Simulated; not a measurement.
The radon ion Rn2+ inside a hard spherical wall (all orbitals vanish at R), configuration held at [Hg] 6p4 and not refilled when levels cross. Calculated with a radial shooting solver on a logarithmic mesh with Libxc functionals: scalar-relativistic Kohn-Sham, LDA (Slater exchange, VWN5 correlation), spin-polarised, spherical densities, finite nucleus; open shells are filled with parallel spins first (spin-orbit coupling, left out, can overturn this in heavy ions); Fermi nuclear charge, rms radius 5.6915 fm. Eigenvalues in eV for spin up, with the zero of energy where the potential of the charges vanishes at infinity; a dash marks a level that is unbound or too diffuse for the functional's potential to be trusted. A positive occupied level is held by the wall or, in an anion where self-interaction has pushed it up, behind a barrier. The pressure on the wall is -dE/dV.

R (bohr)  E (hartree)  kinetic (hartree)    e(5p)    e(5d)    e(6s)    e(6p)  e(7s, empty)  e(6d, empty)  pressure (GPa)
free      -23534.0494          26958.795  -147.86  -66.344  -41.338  -25.757       -11.906       -11.140               0
20        -23534.0494          26958.795  -147.86  -66.344  -41.338  -25.757       -11.906       -11.140        < 0.0001
15        -23534.0494          26958.795  -147.86  -66.344  -41.338  -25.757       -11.906       -11.140        < 0.0001
8         -23534.0493          26958.796  -147.86  -66.342  -41.337  -25.755       -11.755       -11.085         0.00285
7         -23534.0490          26958.800  -147.85  -66.328  -41.325  -25.743       -11.395       -10.943          0.0369
6         -23534.0462          26958.834  -147.75  -66.238  -41.252  -25.664       -10.248       -10.459           0.456
5         -23534.0219          26959.059  -147.24  -65.741  -40.851  -25.189        -6.613        -8.819            5.38
4         -23533.8342          26960.364  -144.97  -63.585  -39.036  -22.752         5.392        -3.120            63.8
2.5       -23529.0859          26982.869  -125.27  -45.112  -15.065   10.932        110.71        51.413            4220
2         -23517.4443          27030.208  -100.30  -19.491   31.680   71.751        256.81        132.07           25100
1.5       -23466.5471          27209.422  -32.029   60.235   204.11   275.97        670.40        368.43          215000

Timing: 11 timed runs behind this needed 0.25 to 0.3 s of wall time each (median 0.27 s), on one thread (processor not recorded).
